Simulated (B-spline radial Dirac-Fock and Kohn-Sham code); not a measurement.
# Core and valence levels of Mt⁹³⁺

System: the Mt⁹³⁺ ion, configuration [Ne] 3s2 3p4 (predicted ground configuration); nuclear rms radius 6.0196 fm (A = 277).

Input of the calculation (task.json; shells as n, l, electrons):

```json
{"items": [{
  "Z": 109,
  "q": 93,
  "cfg": [[1, 0, 2], [2, 0, 2], [2, 1, 6], [3, 0, 2], [3, 1, 4]],
  "A": 277,
  "rrms": 6.0196,
  "do": ["binding"]
}]}
```

Launch: `python xray_run.py task.json out`

Calculated with a radial B-spline solver, using ΔSCF Dirac-Fock with Breit, self-energy and vacuum polarisation, finite nucleus, configuration average. Electron correlation is not included. Energies are counted from the vacuum level. Subshells whose hole state is unreliable or did not converge are left out.

All terms are in eV, carry their sign (relaxation lowers the binding energy) and add up to the binding energy; ⟨r⟩ is the mean radius of the orbital in the initial state.

| subshell | −ε (Koopmans) | relaxation | Gaunt | retardation | QED | binding energy | ⟨r⟩ (bohr) |
| --- | --- | --- | --- | --- | --- | --- | --- |
| K (1s) | 188601.5 | -47.46 | -966.51 | 90.13 | -478.73 | 187198.9 | 0.010 |
| L1 (2s) | 45475.9 | -9.27 | -127.98 | 10.40 | -91.51 | 45257.6 | 0.042 |
| L2 (2p1/2) | 44523.6 | -13.53 | -207.58 | 11.92 | -17.83 | 44296.6 | 0.033 |
| M1 (3s) | 17910.1 | -1.05 | -33.43 | 3.71 | -23.46 | 17855.9 | 0.106 |
| M2,3 (3p) | 15830.7 | -1.03 | -36.53 | 7.28 | -5.41 | 15795.0 | 0.117 |

For the deepest level, K (1s), the Breit terms make up -0.468 % of the binding energy, QED -0.256 % and orbital relaxation -0.025 %.

Going to the tabulated ground configuration of the next ion removes an electron from M2,3 (3p), computed at 15795.0 eV. NIST lists 14900 ± 400 eV as the ionisation energy of this species (theoretical), -895.02 eV from the computed value. Where a p, d or f shell is open in either ion the computed value averages over both j values and all terms, while the table refers to the lowest levels; that difference holds spin-orbit splitting (largest in heavy or highly charged ions), term energies where several electrons share open shells, and correlation, and it can reach 10 % or more.
